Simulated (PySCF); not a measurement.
Electrostatic solvation of a mixed set.

Computed with PySCF at PBE0/pcSseg-1, non-relativistic, each on one gas-phase PBE0-D3(BJ)/def2-SVP geometry that isn't relaxed in the solvent. The solvent is an IEF-PCM continuum (cavity from Bondi-type radii × 1.2). The model holds no explicit solvent molecules, cavitation or dispersion.

Question: Order them by E(solvent) − E(gas) in chloroform (ε = 4.711), most negative first (kcal/mol).
A. `[N:1]#[C:2][c:3]1[cH:4][cH:5][c:6]([CH:7]=[O:8])[cH:9][cH:10]1` with C5–C6–C7–O8 1° (4-formylbenzonitrile)
B. `n1c(C(F)(F)F)csc1N`
C. `[C]=C=C=C=C=C=[C]` (heptacarbon) [singlet]
D. `[BH3-:1][P@H+:2]([CH3:3])[C:4]([F:5])=[C:6]([F:7])[F:8]` with B1–P2–C4–F5 74°
E. `F[SiH2-]`

Answer: E (-47.0), A (-6.6), B (-6.4), D (-5.2), C (-3.2).

```csv
SMILES,charge,ΔE (kcal/mol),polarisation term (kcal/mol),HOMO shift (eV),dipole gas (D),dipole solvent (D),atoms
F[SiH2-],-1,-47.0,-47.1,-4.11,–,–,4
N#Cc1ccc(C=O)cc1,0,-6.6,-7.6,+0.14,2.57,3.29,15
Nc1nc(C(F)(F)F)cs1,0,-6.4,-7.1,+0.15,4.50,5.38,13
[BH3-][P@H+](C)C(F)=C(F)F,0,-5.2,-6.1,+0.19,4.41,5.42,15
[C]=C=C=C=C=C=[C],0,-3.2,-3.9,+0.20,0.01,0.01,7
```

The ion comes first with 47.0 kcal/mol, the neutral species gain 6.6 at most. The polarisation term is half the interaction of the solute with the induced surface charges. No dipole is given for ions, as it depends on the origin.

Time and hardware: 10 timed runs behind this (PBE0/pcSseg-1 NMR shielding; inputs of 4 to 15 atoms) took 1 to 44 s of wall time each (median 23 s), on one thread of various AMD EPYC and Arm Neoverse processors (where recorded). Some hosts were shared, so the times are rough.
